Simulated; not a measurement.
A set of 12 reactions (ligand exchange), with CCSD(T)/CBS values in kJ/mol:

| reaction | ΔE |
| --- | --- |
| `F[SiH](Cl)[GeH3]` + HCl → `Cl[SiH](Cl)[GeH3]` + H–F | 34.6 |
| `C[SiH](F)C#N` + CH₃NH₂ → `CN[SiH](C)F` + `C#N` | -30.6 |
| `[SiH3]OBS` + NH₃ → `NBO[SiH3]` + H₂S | -47.0 |
| `OB(O)CF` + `CCO` → `CCOB(O)O` + `CF` | -145.0 |
| `C[N](C)[Y]([OH])[O][SiH3]` + `O[SiH](O)[SiH3]` → `O[SiH]([SiH3])O[SiH3]` + `C[N](C)[Y]([OH])[OH]` | 13.2 |
| `B/C=C(\F)[SiH3]` + `BNCC` → `BN(B)CC` + `C=C(F)[SiH3]` | -74.0 |
| `FB(S)O[SiH3]` + CH₃OH → `COB(F)O[SiH3]` + H₂S | -71.5 |
| `C[Si](C)(O)[SiH3]` + H₂S → `C[Si](O)([SiH3])S` + CH₄ | -77.4 |
| `CC1([SiH3])BO1` + `C=CN[SiH2]Cl` → `C=CN([SiH3])[SiH2]Cl` + `CC1BO1` | -46.0 |
| `CO[SiH2][SnH3]` + CH₃OH → `CO[SiH2]OC` + `[SnH4]` | -90.5 |
| `C[SiH]1[SiH2]O[SiH2]1` + NH₃ → `N[SiH]1[SiH2]O[SiH2]1` + CH₄ | -42.4 |
| `CNBC=S` + H₂S → `S=CBS` + CH₃NH₂ | 54.1 |

Computed with an electronic-structure code on PBE0-D4/def2-TZVP structures; ΔE is electronic, products minus reactants. CBS: MP2 limit from def2 TZ/QZ plus the TZ coupled-cluster correction, frozen cores. This one scheme is used for every species. Functionals use def2-TZVPP. B3LYP here is the variant with VWN-RPA as its local correlation; programs differ in this. def2 core potentials past Kr. For Ge, Sn, Y outer-core shells are correlated without core-valence functions, which leaves a few kJ/mol of doubt a bond. Scalar relativity is left out up to krypton. One conformer a species, not always the lowest.

Task: Give the mean, mean absolute and largest difference (level minus CCSD(T)/CBS, kJ/mol) for: PBE-D4, r2SCAN-D4, B3LYP-D4, ωB97M-V, B2PLYP, PBE, r2SCAN, PBE0, B3LYP, HF/def2-TZVPP, SCS-MP2/def2-TZVPP, MP2/def2-QZVPP, SCS-MP2/def2-QZVPP, CCSD/CBS(def2). (Best estimate.)

Result: the program gave:
| level | mean | mean absolute | largest |
| --- | --- | --- | --- |
| PBE-D4 | 5.1 | 7.4 | 14.5 |
| r2SCAN-D4 | 1.4 | 3.2 | 10.1 |
| B3LYP-D4 | 0.0 | 3.1 | 6.2 |
| ωB97M-V | -0.3 | 2.8 | -8.3 |
| B2PLYP | 0.3 | 4.1 | -8.9 |
| PBE | 6.4 | 7.9 | 17.2 |
| r2SCAN | 1.8 | 3.8 | 10.6 |
| PBE0 | 3.8 | 5.0 | 11.0 |
| B3LYP | 2.2 | 5.9 | 12.6 |
| HF/def2-TZVPP | -3.3 | 10.4 | -25.6 |
| SCS-MP2/def2-TZVPP | -1.6 | 3.3 | -13.0 |
| MP2/def2-QZVPP | -1.7 | 2.4 | -4.7 |
| SCS-MP2/def2-QZVPP | -1.6 | 2.6 | -9.2 |
| CCSD/CBS(def2) | -0.3 | 1.6 | 3.5 |

The largest T1 diagnostic in the set is 0.017, for `S=CBS` (customary mark 0.02).

CCSD(T)/CBS is a level of theory with its own doubt, and the functionals carry their triple-zeta basis error, so these figures describe this set and don't rank the functionals.

Wall times of runs on species here (2 to 17 atoms): PBE-D4/def2-TZVPP single point (41 runs), 0.2 to 9.5 s each on 2 to 4 threads, plus one NVIDIA H100 GPU for 5 of the runs; r2SCAN-D4/def2-TZVPP single point (41 runs), 0.45 to 13 s each on 2 to 4 threads, plus one NVIDIA H100 GPU for 5 of the runs; MP2/def2-QZVPP single point (30 runs), 4.7 to 46 s each on 2 to 4 threads, plus one NVIDIA H100 GPU for 6 of the runs; PBE0-D4/def2-TZVP vibrational analysis (30 runs), 1.2 s to 3.5 min each on 2 to 4 threads, plus one NVIDIA H100 GPU for 3 of the runs. They ran on various AMD EPYC, Arm Neoverse and Intel Xeon processors (where recorded). Some hosts and some GPUs were shared, so the times are rough. The program was a development build.
